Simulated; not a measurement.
All-electron atom: Db3+ in [Rn] 5f14 6d2.

Method: non-relativistic Kohn-Sham, TPSS, spin-polarised, spherical densities, point nucleus; open shells are filled with parallel spins first (spin-orbit coupling, left out, can overturn this in heavy ions); meta-GGA in the generalised Kohn-Sham scheme; relativity is left out, which matters for an element this heavy; computed with a radial shooting solver on a logarithmic mesh with Libxc functionals.

Energy parts (Ry):
part                        energy
total                  -70256.3338
kinetic                 70244.1133
electron-nucleus      -166505.4603
Hartree                 27084.7808
exchange-correlation    -1079.7676

Orbitals (lengths in bohr, moments of r in powers of bohr):
orbital  occ.  eigenvalue (Ry)   <1/r>
1s up       1        -9721.857   104.5
1s down     1        -9721.858   104.5
2s up       1        -1733.097   24.91
2s down     1        -1733.093   24.91
2p up       3        -1683.932   24.96
2p down     3        -1683.928   24.96
3s up       1        -457.3792   9.927
3s down     1        -457.3784   9.927
3p up       3        -432.6735   9.898
3p down     3        -432.6727   9.898
3d up       5        -386.6636   9.864
3d down     5        -386.6612   9.864
4s up       1        -124.9751   4.620
4s down     1        -124.9736   4.620
4p up       3        -113.0208   4.550
4p down     3        -113.0188   4.550
4d up       5        -90.64789   4.417
4d down     5        -90.64488   4.417
4f up       7        -59.27522   4.224
4f down     7        -59.27221   4.224
5s up       1        -29.65728   2.227
5s down     1        -29.65198   2.226
5p up       3        -24.63340   2.140
5p down     3        -24.62851   2.140
5d up       5        -15.62752   1.952
5d down     5        -15.62234   1.952
5f up       7         -4.59672   1.540
5f down     7         -4.58013   1.544
6s up       1         -5.77564  0.9438
6s down     1         -5.69841  0.9508
6p up       3         -4.31351  0.8484
6p down     3         -4.22044  0.8550
6d up       2         -2.15162  0.6312
6d down     0         -2.04378  0.6302

The highest occupied level is 6d up at -29.274 eV. The spin density at the nucleus is -2.743 e/bohr^3 (1s -0.004, 2s -0.099, 3s -0.084, 4s 0.037, 5s 0.327, 6s -2.921). For comparison, the ionisation energy in NIST's Atomic Spectra Database is 33 eV (theoretical). In exact Kohn-Sham theory the highest level is minus the ionisation energy, but local and semilocal functionals leave it too shallow, through self-interaction and a potential that decays too fast; potentials with the right tail come closer. The density falls to 0.001 e/bohr^3 at r = 3.54 bohr. Virial ratio -V/T = 2.00017. Summed over all electrons, <r^2> = 52.29 bohr^2, which gives a Langevin (diamagnetic) susceptibility term of -41.4 x 10^-6 cm^3/mol.

Timing: the calculation behind this needed 0.31 s of wall time on one thread (processor not recorded).
